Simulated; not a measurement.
`[NH2][Y]([F])[Cl]` + H₂O → `[NH2][Y]([OH])[F]` + HCl at 298.15 K and 1 bar (formal hydrolysis of a Y–Cl bond).

Gas-phase electronic energies from the program, PBE0-D4/def2-TZVP geometries. CCSD(T)/CBS is the MP2 limit (def2-TZVPP, def2-QZVPP) plus CCSD(T) − MP2 in def2-TZVPP, frozen cores. This one scheme is used for every species. Elements past krypton have def2 core potentials. For Y outer-core shells are correlated without core-valence functions, which leaves a few kJ/mol of doubt a bond. One conformer a species, not always the lowest.

| species | CCSD(T)/CBS energy (Eh) | H − E (kJ/mol) | S (J/(mol·K)) |
| --- | --- | --- | --- |
| `[NH2][Y]([F])[Cl]` | -653.94368 | 90.7 | 354.5 |
| H₂O | -76.37941 | 66.4 | 188.7 |
| `[NH2][Y]([OH])[F]` | -269.91757 | 121.7 | 352.1 |
| HCl | -460.38127 | 26.6 | 186.8 |

H − E and S are ideal-gas, rigid-rotor, harmonic terms from PBE0-D4/def2-TZVP, for one conformer and one mirror image of each species. 1 Eh = 2625.50 kJ/mol, R = 8.31446 J/(mol·K).

Question: By hand: ΔE, ΔH, ΔS and ΔG.

Answer: ΔE = (-269.91757) + (-460.38127) − (-653.94368) − (-76.37941) = 0.02425 Eh = 63.7 kJ/mol. Δ(H − E) = 121.7 + 26.6 − 90.7 − 66.4 = -8.8, so ΔH = 54.9 kJ/mol. ΔS = 352.1 + 186.8 − 354.5 − 188.7 = -4.3 J/(mol·K). ΔG = 54.9 − 298.15 × (-4.3)/1000 = 56.2 kJ/mol.

Question: By hand: the equilibrium constant, and the temperature at which ΔG would vanish if ΔH and ΔS stayed fixed.

Answer: log₁₀ K = −ΔG/(RT ln 10) = -9.8. ΔH and −TΔS have one sign here, so there is no such temperature.

The number of gas molecules stays the same, so ΔS is small and ΔH decides. A doubt of 5 kJ/mol in ΔE shifts log₁₀ K by 0.9 here. Other conformers and mirror images would add mixing entropy, several J/(mol·K) or more a flexible species. Modes under 60 cm⁻¹, often nearly free rotors, make the harmonic entropy too high. These are equilibria of isolated gas molecules and say nothing of rates. Largest T1 diagnostic: 0.014 (customary marks: 0.02 for closed shells, 0.045 for open ones).

ΔS is within the doubt of such terms, so its sign, and with it that verdict, could turn.

Wall-clock times of runs on species here (2 to 7 atoms): CCSD(T)/def2-QZVPP single point (3 runs), 0.95 to 9.5 s each on 2 threads, plus one NVIDIA H100 GPU for one of the runs; PBE0-D4/def2-TZVPP single point (4 runs), 0.2 to 3.9 s each on 2 threads; CCSD(T)/def2-TZVPP single point (4 runs), 0.25 s to 1.9 min each on 2 threads, plus one NVIDIA H100 GPU for one of the runs; MP2/def2-QZVPP single point, 12 s on 2 threads; PBE0-D4/def2-TZVP relaxation (4 runs), 0.65 to 54 s each on 2 threads; PBE0-D4/def2-TZVP vibrational analysis (4 runs), 0.8 s to 2.1 min each on 2 threads. The processor wasn't recorded. Some GPUs were shared, so the times are rough. The program was a development build.
